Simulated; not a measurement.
Final energies of [BeCl]+ ([Be+][Cl]) in kcal/mol relative to the state "singlet", each level at its own relaxed geometry (unnamed code in def2-TZVP; correlated levels with the program's default frozen cores; open shells unrestricted; singlets unrestricted at PBE, unrestricted at r2SCAN, unrestricted at B3LYP (VWN5), unrestricted at PBE0, unrestricted at CCSD(T)). An optimiser finds the nearest stationary point, so a lower structure may exist.

The multiplicity alone is fixed; the levels may sit in different spatial states of the open shells.

CCSD(T) started from a stationary point reached with PBE0/def2-TZVP, and so inherits that basin.

The structure taken as zero, at frozen-core CCSD(T)/def2-TZVP:

```xyz
2

Be    -0.4805    -0.5303    -0.4937
Cl     0.4805     0.5303     0.4937
```
Charge +1, spin multiplicity 1.

```csv
state,ends at CCSD(T) as,PBE,r2SCAN,B3LYP (VWN5),PBE0,CCSD(T)
singlet,bonds of the start (C∞v),0.0,0.0,0.0,0.0,0.0
triplet,bonds of the start (C∞v),76.6,76.2,74.7,75.0,73.8
```

Frozen core orbitals: 5, fewer than the noble-gas cores hold.
